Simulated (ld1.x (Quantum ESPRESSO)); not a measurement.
# Building the PAW potential for boron (PBEsol, scalar-relativistic).

```json
{
  "Element": "boron (B)",
  "Generator": "ld1.x (Quantum ESPRESSO) 7.5",
  "Type": "PAW",
  "Functional": "PBEsol",
  "Relativity": "scalar-relativistic",
  "Frozen core": "[He]",
  "Valence charge": "3",
  "Reference configuration": "2s1.75 2p1.25",
  "Partial waves": "2s (bound): rcut 0.80, rcutus 1.10 bohr; 2s channel at 3.05 Ry: rcut 0.80, rcutus 1.10 bohr; 2p (bound): rcut 2.75, rcutus 3.20 bohr; 2p channel at 0.2 Ry: rcut 2.75, rcutus 3.20 bohr",
  "Local potential": "all-electron potential smoothed inside 1.05 bohr (lloc = -1)",
  "Core correction": "Bessel-smoothed model core inside 1.05 bohr",
  "Augmentation charge": "BESSEL, radius 0.60 bohr"
}
```

All-electron outer shells of the reference configuration (PBEsol, scalar-relativistic, ld1.x):

```tsv
shell	level (eV)	outermost node (bohr)	outermost maximum (bohr)
1s	-179.85	–	0.21
2s	-9.49	0.46	1.52
2p	-3.68	–	1.57
```

(1) Estimate the cutoffs (Ry, on a coarse ladder) from which the occupation-weighted sum of valence levels, in a spherical-Bessel basis at the reference potential, stays within 10 and 1 mRy of its value at 400 Ry.

(2) What does a ghost test show?

(3) Is the overlap operator S = 1 + Σ q|β⟩⟨β| positive definite (Bessel basis up to 400 Ry)?

(4) Which valence shell sets the plane-wave cutoff?

Results:

(1) 21 Ry and 35 Ry.

(2) No extra level below or beside the all-electron valence levels (s, p, d, f tested).

(3) Yes: its lowest eigenvalue is 0.23 (p channel).

(4) 2s: its level needs 30 Ry to come within 1 mRy, against 6 Ry for 2p.

Test run stopped at test 1 of 7 (negative rho).

Cost: the calculation behind this took 2.2 s on one thread (processor not recorded).
